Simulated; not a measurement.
## Relaxing a trial structure of C3H8BGaO

The starting geometry of this gas-phase singlet was optimised with GFN2-xTB.

```xyz
14

C    -1.2645    2.4345    1.1450
C    -0.0280    2.4061    0.5896
C     0.7869   -1.4946   -1.1586
B    -2.3666    1.4461    0.8391
Ga   -0.1382    0.2804   -1.4419
O     0.4215    1.5161   -0.2743
H    -3.4155    1.5093    1.3514
H    -2.1761    0.5630    0.0492
H    -1.4201    3.2434    1.8478
H     0.7224    3.1562    0.8575
H    -0.9781    0.8916   -2.6076
H     1.8497   -1.3028   -0.9917
H     0.3849   -1.9721   -0.2620
H     0.6755   -2.1773   -2.0012
```

Problem. Where would you expect an optimisation with r2SCAN-D4/def2-SVP to take it?

Solution. A new bond forms, giving a structure with H8 bridging B4 and Ga5, given below by its coordinates. Contacts that close: Ga5–H8 (2.54 → 1.85 Å).

The energy falls by 0.56 eV over 25 steps:

```tsv
step	E − E(last) (eV)
1	0.556
4	0.099
6	0.063
9	0.011
12	0.006
14	0.003
17	0.001
20	0.000
22	0.000
25	0.000
```

Final geometry (Å):

```yaml
atoms:
  - { symbol: C, position_ang: [-1.2557, 2.3839, 0.9590] }
  - { symbol: C, position_ang: [0.1058, 2.4503, 0.6736] }
  - { symbol: C, position_ang: [0.5397, -1.3753, -1.0671] }
  - { symbol: B, position_ang: [-2.1095, 1.2346, 0.5628] }
  - { symbol: Ga, position_ang: [-0.2651, 0.4004, -1.1322] }
  - { symbol: O, position_ang: [0.7494, 1.6245, -0.0801] }
  - { symbol: H, position_ang: [-3.3000, 1.1130, 0.6912] }
  - { symbol: H, position_ang: [-1.6004, 0.1684, 0.1283] }
  - { symbol: H, position_ang: [-1.6630, 3.2215, 1.5355] }
  - { symbol: H, position_ang: [0.7317, 3.2580, 1.0955] }
  - { symbol: H, position_ang: [-1.0061, 1.1923, -2.2484] }
  - { symbol: H, position_ang: [1.4587, -1.3868, -1.6747] }
  - { symbol: H, position_ang: [0.8088, -1.6420, -0.0343] }
  - { symbol: H, position_ang: [-0.1402, -2.1427, -1.4666] }
```

No frequencies were run, so the end isn't proven a minimum. Run with an electronic-structure code, 83 s on 2 threads of Intel(R) Xeon(R) 6975P-C (Granite Rapids), on a shared host.
